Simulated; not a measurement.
Consider the ligand exchange at a Ga–C bond: `[NH2][GaH][CH2]S` + `O[SiH2]O` → `[NH2][GaH][O][SiH2]O` + CH₃SH.

Isolated molecules relaxed with PBE0-D4/def2-TZVP; ΔE leaves out vibrations. CCSD(T)/CBS adds triple-zeta CCSD(T) − MP2 to the extrapolated MP2 energy (def2 sets, frozen cores). This one scheme is used for every species. Functionals use def2-TZVPP. B3LYP here is the variant with VWN-RPA as its local correlation; programs differ in this. For Ga outer-core shells are correlated without core-valence functions, which leaves a few kJ/mol of doubt a bond. Scalar relativity is left out up to krypton. One conformer a species, not always the lowest.

```json
{"level": "PBE-D4", "ΔE (kJ/mol)": "-84.6", "difference from CCSD(T)/CBS": "5.8"}
{"level": "r2SCAN-D4", "ΔE (kJ/mol)": "-94.4", "difference from CCSD(T)/CBS": "-4.0"}
{"level": "PBE0-D4", "ΔE (kJ/mol)": "-88.6", "difference from CCSD(T)/CBS": "1.8"}
{"level": "B3LYP-D4", "ΔE (kJ/mol)": "-97.9", "difference from CCSD(T)/CBS": "-7.5"}
{"level": "ωB97X-V", "ΔE (kJ/mol)": "-97.4", "difference from CCSD(T)/CBS": "-7.0"}
{"level": "ωB97M-V", "ΔE (kJ/mol)": "-93.2", "difference from CCSD(T)/CBS": "-2.8"}
{"level": "B2PLYP", "ΔE (kJ/mol)": "-97.8", "difference from CCSD(T)/CBS": "-7.4"}
{"level": "PBE", "ΔE (kJ/mol)": "-83.2", "difference from CCSD(T)/CBS": "7.2"}
{"level": "r2SCAN", "ΔE (kJ/mol)": "-94.0", "difference from CCSD(T)/CBS": "-3.6"}
{"level": "PBE0", "ΔE (kJ/mol)": "-87.3", "difference from CCSD(T)/CBS": "3.1"}
{"level": "B3LYP", "ΔE (kJ/mol)": "-95.7", "difference from CCSD(T)/CBS": "-5.3"}
{"level": "HF/def2-TZVPP", "ΔE (kJ/mol)": "-113.2", "difference from CCSD(T)/CBS": "-22.8"}
{"level": "MP2/def2-TZVPP", "ΔE (kJ/mol)": "-94.6", "difference from CCSD(T)/CBS": "-4.2"}
{"level": "SCS-MP2/def2-TZVPP", "ΔE (kJ/mol)": "-99.6", "difference from CCSD(T)/CBS": "-9.2"}
{"level": "CCSD/def2-TZVPP", "ΔE (kJ/mol)": "-97.7", "difference from CCSD(T)/CBS": "-7.3"}
{"level": "CCSD(T)/def2-TZVPP", "ΔE (kJ/mol)": "-95.7", "difference from CCSD(T)/CBS": "-5.3"}
{"level": "HF/def2-QZVPP", "ΔE (kJ/mol)": "-114.5", "difference from CCSD(T)/CBS": "-24.1"}
{"level": "MP2/def2-QZVPP", "ΔE (kJ/mol)": "-92.0", "difference from CCSD(T)/CBS": "-1.6"}
{"level": "SCS-MP2/def2-QZVPP", "ΔE (kJ/mol)": "-97.3", "difference from CCSD(T)/CBS": "-6.9"}
{"level": "HF/CBS(def2)", "ΔE (kJ/mol)": "-114.7", "difference from CCSD(T)/CBS": "-24.3"}
{"level": "MP2/CBS(def2)", "ΔE (kJ/mol)": "-89.3", "difference from CCSD(T)/CBS": "1.1"}
{"level": "CCSD/CBS(def2)", "ΔE (kJ/mol)": "-92.4", "difference from CCSD(T)/CBS": "-2.0"}
{"level": "CCSD(T)/CBS", "ΔE (kJ/mol)": "-90.4", "difference from CCSD(T)/CBS": "0"}
```

Largest T1 diagnostic among the species: 0.014.

In def2-TZVPP, CCSD(T) changes the Hartree–Fock value by +17.4 kJ/mol (the triples alone add +2.0 kJ/mol) and MP2 changes it by +18.5 kJ/mol. From PBE to PBE0 (25 % exact exchange), in def2-TZVPP and without D4, ΔE moves by −4.1 kJ/mol.

CCSD(T)/CBS has its own doubt, a few kJ/mol and more with outer-core shells, so smaller differences from it don't rank the levels.

Wall-clock times of runs on species here (6 to 11 atoms): PBE-D4/def2-TZVPP single point (4 runs), 0.4 to 2.8 s each; B3LYP-D4/def2-TZVPP single point (4 runs), 0.5 to 6 s each; r2SCAN-D4/def2-TZVPP single point (4 runs), 0.65 to 6 s each; CCSD(T)/def2-QZVPP single point, 14 s; PBE0-D4/def2-TZVP relaxation (4 runs), 2.7 to 42 s each; CCSD(T)/def2-TZVPP single point (4 runs), 1.4 s to 5.2 min each. They ran on 4 threads of various Arm Neoverse and Intel Xeon processors. The hosts were shared with other jobs. The program was a development build.
